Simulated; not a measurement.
A ladder of methods for C2H6AlN (SMILES CC#[N+][AlH3-])

C2H6AlN has 10 atoms, charge 0, and is taken as a singlet. SMILES: `CC#[N+][AlH3-]`. Geometry: optimised at B3LYP/def2-SVP.

```tsv
atom	x (Å)	y (Å)	z (Å)
C	-1.0092	1.5586	-1.2281
C	-0.3477	0.5409	-0.4291
N	0.1774	-0.2666	0.2050
Al	1.1117	-1.7008	1.3325
H	-1.5169	2.2790	-0.5690
H	-1.7529	1.0890	-1.8896
H	-0.2673	2.0922	-1.8415
H	0.5485	-3.0089	0.6045
H	0.5054	-1.3363	2.7670
H	2.6339	-1.2980	1.0513
```

Quantity: the dissociation energy of the Al4–N3 bond into singlet AlH3 and singlet C2H3N (shapes relaxed at B3LYP/def2-SVP, no zero-point term), in eV. The values are calculated.

```json
{"level": "HF/def2-SVP", "kind": "Hartree–Fock", "program": "unnamed code", "value (eV)": "0.85", "less CCSD(T)/def2-SVP": "-0.13", "CPU time (all runs)": "0.79 s"}
{"level": "PBE/def2-SVP", "kind": "GGA", "program": "unnamed code", "value (eV)": "1.09", "less CCSD(T)/def2-SVP": "+0.11", "CPU time (all runs)": "2.8 s"}
{"level": "B3LYP/def2-SVP", "kind": "global hybrid", "program": "unnamed code", "value (eV)": "1.00", "less CCSD(T)/def2-SVP": "+0.02", "CPU time (all runs)": "3.5 s"}
{"level": "wB97M-V/def2-SVP", "kind": "range-separated hybrid", "program": "unnamed code", "value (eV)": "1.08", "less CCSD(T)/def2-SVP": "+0.10", "CPU time (all runs)": "15 s"}
{"level": "MP2/def2-SVP", "kind": "perturbation theory", "program": "unnamed code", "value (eV)": "1.01", "less CCSD(T)/def2-SVP": "+0.03", "CPU time (all runs)": "1.4 s"}
{"level": "CCSD(T)/def2-SVP", "kind": "coupled cluster or CI", "program": "unnamed code", "value (eV)": "0.98", "less CCSD(T)/def2-SVP": "0.00", "CPU time (all runs)": "6.8 s"}
```

Differences are taken from CCSD(T)/def2-SVP for orientation; it has basis-set and higher-order errors of its own. The values span 0.85 to 1.09 eV. A fragment with an even electron count was run as a singlet and may have a lower triplet. Measured bond enthalpies also hold zero-point and thermal terms, a few tenths of an eV less. Times are those of the runs behind each value, whatever else they computed, on shared processors of several kinds: orders of magnitude only.
